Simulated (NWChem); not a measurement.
```json
[
 {"": "A", "SMILES": "[SH][Ca][Br]", "formula": "CaHSBr", "geometry optimised at": "PBE0/def2-SVP"},
 {"": "B", "SMILES": "[SH][Zn][Br]", "formula": "ZnHSBr", "geometry optimised at": "PBE0/def2-SVP"},
 {"": "C", "SMILES": "[Te](Br)S", "formula": "HTeSBr", "geometry optimised at": "PBE0/def2-SVP"},
 {"": "D", "SMILES": "[F][Al]([F])[SiH3]", "formula": "AlSiH3F2", "geometry optimised at": "PBE0/def2-SVP"}
]
```

**Question.** Rank by vertical ionisation energy (ΔSCF), lowest first, as NWChem gives it at PBE0/def2-SVP; def2 core potentials past Kr. Flexible species stand in one conformer each, which need not be the lowest.

**Answer.** C (8.65 eV), A (8.94 eV), B (9.71 eV), D (10.98 eV)
